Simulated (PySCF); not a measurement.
Screening by computed properties: pick the candidate that meets the target.

Species are written as SMILES; each is one conformer at its optimised geometry, gas phase, non-relativistic unless stated; the electronic structure was computed with PySCF and density fitting.

Dipoles, sizes and rotational constants follow the conformer. The torsions of the flexible species, by atom-mapped SMILES:
- `[CH3:1][C@@H:2]([SiH3:3])[Si@:4]([NH2:5])([OH:6])[CH2:7][SiH3:8]`: C1–C2–Si4–N5 50°, C2–Si4–C7–Si8 -55°, H–N5–Si4–C2 -60°, H–N5–Si4–C2 75°, H–O6–Si4–C2 173°
- `[CH:1]#[C:2][Si@H:3]1[CH:4]=[C:5]([C:6]([CH3:7])=[O:8])[SiH2:9][O:10]1`: C4–C5–C6–C7 3°
- `[CH3:1][SiH2:2][C:3](=[O:4])[O:5][C@@H:6]1[O:7][CH2:8][C:9]1=[O:10]`: C1–Si2–C3–O4 72°, Si2–C3–O5–C6 176°, C3–O5–C6–O7 -118°
- `[CH2:1]=[CH:2][C@@H:3]1[O:4][C:5](=[O:6])[O:7][C@H:8]1[O:9][SiH3:10]`: C1–C2–C3–O4 6°, O7–C8–O9–Si10 15°
- `[CH2:1]=[C:2]([CH3:3])[S:4][SiH2:5][CH:6]1[CH2:7][CH2:8]1`: C1–C2–S4–Si5 -29°, C2–S4–Si5–C6 -165°, S4–Si5–C6–C7 31°
- `[CH3:1][SiH2:2][C:3](=[O:4])[O:5][C@H:6]1[CH2:7][C:8](=[O:9])[O:10]1`: C1–Si2–C3–O4 95°, Si2–C3–O5–C6 174°, C3–O5–C6–C7 147°

(1) Wanted: HOMO–LUMO gap below 6.5 eV (PBE0/pcSseg-1) and dipole moment above 3 D (PBE0/pcSseg-1), at GFN2-xTB geometries. Which candidate meets both?
A. `C[SiH2]C(=O)O[C@H]1CC(=O)O1`
B. `C#C[Si@H]1C=C(C(C)=O)[SiH2]O1`
C. `C[SiH2]C(=O)O[C@@H]1OCC1=O`
D. `O([SiH3])[C@H]1[C@H](C=C)OC(=O)O1`
E. `C1([SiH2]SC(C)=C)CC1`
F. `C[C@@H]([SiH3])[Si@](N)(O)C[SiH3]`

## Answers

(1) B. Computed values:
| species | HOMO–LUMO gap | dipole moment |
| --- | --- | --- |
| C#C[Si@H]1C=C(C(C)=O)[SiH2]O1 | 5.34 eV | 3.48 D |
| C[SiH2]C(=O)O[C@@H]1OCC1=O | 6.39 eV | 2.20 D |
| C1([SiH2]SC(C)=C)CC1 | 6.63 eV | 0.91 D |
| C[SiH2]C(=O)O[C@H]1CC(=O)O1 | 7.10 eV | 3.63 D |
| C[C@@H]([SiH3])[Si@](N)(O)C[SiH3] | 7.74 eV | 1.87 D |
| O([SiH3])[C@H]1[C@H](C=C)OC(=O)O1 | 7.91 eV | 3.90 D |

Run times: 6 timed runs behind this (PBE0/pcSseg-1 NMR shielding; inputs of 18 to 23 atoms) took 48 to 98 s of wall time each (median 66 s), on one thread of various Arm Neoverse processors. The hosts were shared, so the times are rough.
